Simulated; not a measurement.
Program: an electronic-structure code. Geometries: PBE0-D4/def2-TZVP. ΔE: electronic, gas phase. CCSD(T)/CBS is the MP2 limit (def2-TZVPP, def2-QZVPP) plus CCSD(T) − MP2 in def2-TZVPP, frozen cores. Functionals use def2-TZVPP. For Ge outer-core shells are correlated without core-valence functions, which leaves a few kJ/mol of doubt a bond. Scalar relativity is left out up to krypton. Each species was taken in one conformer, which may not be the lowest.

Reaction (formal exchange of groups at a C–N bond): `O=CNCF` + `[CH3][GeH3]` → `O=C[CH2][GeH3]` + `NCF`

(1) Is it downhill or uphill in electronic energy at CCSD(T)/CBS, and by how much? (An estimate is asked.)

(2) What do these levels give: ωB97M-V, HF/def2-TZVPP, SCS-MP2/def2-TZVPP, CCSD/def2-TZVPP, CCSD(T)/def2-TZVPP, HF/def2-QZVPP? (An estimate is asked.)

Largest T1 diagnostic among the species: 0.014.

Results:

(1) Computed: Uphill: ΔE = +39.9 kJ/mol.

(2) The calculation gave: ωB97M-V 45.4, HF/def2-TZVPP 48.2, SCS-MP2/def2-TZVPP 42.4, CCSD/def2-TZVPP 42.0, CCSD(T)/def2-TZVPP 42.4, HF/def2-QZVPP 47.9 kJ/mol.

In def2-TZVPP, CCSD(T) changes the Hartree–Fock value by −5.8 kJ/mol (the triples alone add +0.4 kJ/mol) and MP2 changes it by −4.6 kJ/mol.

Wall times of runs on species here (7 to 10 atoms): PBE0-D4/def2-TZVPP single point (4 runs), 1.1 to 2.8 s each on 2 to 4 threads; PBE0-D4/def2-TZVP vibrational analysis (3 runs), 32 s to 2 min each on 2 threads. They ran on AMD EPYC 7B13 or Arm Neoverse V2 (where recorded). Some hosts were shared, so the times are rough. The program was a development build.
